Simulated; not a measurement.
Input:

Input:
```yaml
crystal:
  periodic: [false, false, false]
  atoms:
    - {symbol: C, position_ang: [2.64704876, -0.01554759, -0.53069350]}
    - {symbol: C, position_ang: [1.16025362, 0.30827824, -0.63417804]}
    - {symbol: C, position_ang: [0.32456717, -0.39793917, 0.43977248]}
    - {symbol: C, position_ang: [-1.15037856, -0.07417396, 0.33383193]}
    - {symbol: C, position_ang: [-1.65212937, 1.01986174, 1.01642769]}
    - {symbol: C, position_ang: [-1.95672186, -0.85684296, -0.47379476]}
    - {symbol: H, position_ang: [3.04925245, 0.28721528, 0.43920325]}
    - {symbol: H, position_ang: [3.22087314, 0.49817106, -1.30405283]}
    - {symbol: H, position_ang: [2.82488773, -1.08810147, -0.64085266]}
    - {symbol: H, position_ang: [0.78368951, 0.02308611, -1.62062672]}
    - {symbol: H, position_ang: [1.00640377, 1.38785025, -0.54987737]}
    - {symbol: H, position_ang: [0.46983665, -1.47813986, 0.35364171]}
    - {symbol: H, position_ang: [0.69323787, -0.10923018, 1.42770353]}
    - {symbol: H, position_ang: [-2.69357038, 1.30153886, 0.93367978]}
    - {symbol: H, position_ang: [-1.02051181, 1.62404199, 1.65359051]}
    - {symbol: H, position_ang: [-1.56261882, -1.71644920, -0.99889036]}
    - {symbol: H, position_ang: [-3.00731875, -0.63180054, -0.60171349]}
basis:
  gaussian:
    orbitals: STO-3G
magnetization: {spin_polarized: true, initial_magnetization: 1}
correlation: {method: ccsd_t, electrons: outside_noble_gas}
```

Q: Predict the final energy.

A: -231.18732 Eh (CCSD(T)/STO-3G). The basis has 41 functions.

It need not be the lowest isomer of its formula.

The determinant is spin-contaminated: <S^2> is 1.07 against 0.75 for a pure state.
